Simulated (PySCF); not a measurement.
In(H)2(Cl)(HOMe) (CH6ClInO), SMILES CO.[Cl][InH2] (of its parts, which are bonded in the computed structure), neutral, multiplicity 1.

Geometry: PBE0-D3(BJ)/def2-SVP. The def2 effective core potentials stand for the cores of In; spin–orbit coupling is left out.

Calculation: TDA-CAM-B3LYP/def2-SVPD run with PySCF.

Vertical excitations. 

```csv
state,energy (eV),λ (nm),f,main pairs
S1,6.14,202,0.012,HOMO→LUMO 92 %
S2,6.81,182,0.029,"HOMO→LUMO+2 52 %, HOMO−1→LUMO 14 %, HOMO−3→LUMO 11 %"
S3,6.84,181,0.016,"HOMO−1→LUMO 62 %, HOMO−1→LUMO+2 14 %, HOMO→LUMO+2 12 %"
S4,7.17,173,0.040,"HOMO−2→LUMO 62 %, HOMO−1→LUMO+2 12 %, HOMO−3→LUMO 11 %"
S5,7.22,172,0.028,"HOMO−3→LUMO 64 %, HOMO−2→LUMO 15 %"
S6,7.42,167,0.048,HOMO→LUMO+1 79 %
S7,7.47,166,0.095,"HOMO−1→LUMO+2 53 %, HOMO−1→LUMO 14 %, HOMO−2→LUMO 12 %"
S8,7.73,160,0.058,"HOMO→LUMO+3 49 %, HOMO−3→LUMO+2 20 %"
S9,7.92,156,0.138,"HOMO−2→LUMO+2 30 %, HOMO−1→LUMO+1 25 %, HOMO−4→LUMO 17 %, HOMO−4→LUMO+2 9 %"
S10,7.95,156,0.083,"HOMO−1→LUMO+1 49 %, HOMO−2→LUMO+2 13 %, HOMO−1→LUMO+3 10 %, HOMO−4→LUMO 9 %"
T1,5.66,219,0,"HOMO→LUMO 65 %, HOMO→LUMO+2 12 %"
T2,6.15,202,0,"HOMO→LUMO+2 24 %, HOMO→LUMO 16 %, HOMO→LUMO+1 16 %, HOMO→LUMO+3 11 %"
T3,6.44,192,0,"HOMO−1→LUMO 46 %, HOMO−2→LUMO 28 %, HOMO−1→LUMO+2 12 %"
T4,6.53,190,0,"HOMO→LUMO+2 25 %, HOMO−3→LUMO 21 %, HOMO→LUMO+3 19 %, HOMO−3→LUMO+2 8 %"
```
Triplets are in the Tamm–Dancoff approximation.
